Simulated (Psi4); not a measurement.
Interaction energy of CH2O ··· CH2O2 (SMILES C=O and O=CO), singlet. Monomers: optimised at B3LYP-D3(BJ) (def2-TZVP), held rigid. Orientation: a random orientation, not optimised. The monomers approach along the line of their centres of mass (distance R); nothing else relaxes.

Geometry at R = 4.45 Å (first 4 atoms: monomer A):
```
9

C     -0.0058     0.0007     0.0002
O      1.1829    -0.1342    -0.0764
H     -0.6998    -0.8606    -0.0557
H     -0.4773     0.9941     0.1318
O     -3.4069    -0.0426     0.1947
C     -3.4797     1.2282    -0.2362
O     -4.3175     1.6592    -0.9742
H     -4.1482    -0.5317    -0.2001
H     -2.6535     1.8095     0.1921
```

- PBE/def2-TZVP, counterpoise-corrected (Psi4)
- PBE-D3(BJ)/def2-TZVP, counterpoise-corrected (Psi4)
- PBE0-D3(BJ)/def2-TZVP, counterpoise-corrected (Psi4)
- SAPT0/jun-cc-pVDZ, frozen core (Psi4)

Interaction energies in kJ/mol; the last columns give the difference from SAPT0:

```tsv
R / Å	PBE/def2-TZVP	PBE-D3(BJ)/def2-TZVP	PBE0-D3(BJ)/def2-TZVP	SAPT0/jun-cc-pVDZ	PBE/def2-TZVP − SAPT0/jun-cc-pVDZ	PBE-D3(BJ)/def2-TZVP − SAPT0/jun-cc-pVDZ	PBE0-D3(BJ)/def2-TZVP − SAPT0/jun-cc-pVDZ
3.83	23.35	18.33	19.77	25.17	-1.83	-6.84	-5.40
4.09	7.33	3.10	4.31	8.63	-1.30	-5.53	-4.31
4.27	2.64	-1.05	0.08	3.86	-1.22	-4.90	-3.78
4.45	0.43	-2.74	-1.72	1.62	-1.19	-4.35	-3.33
4.68	-0.65	-3.20	-2.33	0.50	-1.15	-3.70	-2.82
4.85	-0.85	-2.99	-2.23	0.24	-1.09	-3.24	-2.47
5.12	-0.74	-2.34	-1.75	0.22	-0.96	-2.56	-1.96
5.48	-0.39	-1.45	-1.04	0.35	-0.74	-1.80	-1.39
5.96	0.00	-0.61	-0.37	0.48	-0.48	-1.09	-0.85
6.61	0.22	-0.08	0.04	0.52	-0.30	-0.60	-0.48
7.65	0.23	0.13	0.19	0.45	-0.21	-0.32	-0.26
8.98	0.17	0.14	0.18	0.33	-0.16	-0.20	-0.16
```

PBE/def2-TZVP is furthest from SAPT0/jun-cc-pVDZ at 3.83 (-1.83 kJ/mol, below); its mean absolute difference over the points is 0.89 kJ/mol.

PBE-D3(BJ)/def2-TZVP is furthest from SAPT0/jun-cc-pVDZ at 3.83 (-6.84 kJ/mol, below); its mean absolute difference over the points is 2.93 kJ/mol.

PBE0-D3(BJ)/def2-TZVP is furthest from SAPT0/jun-cc-pVDZ at 3.83 (-5.40 kJ/mol, below); its mean absolute difference over the points is 2.27 kJ/mol.
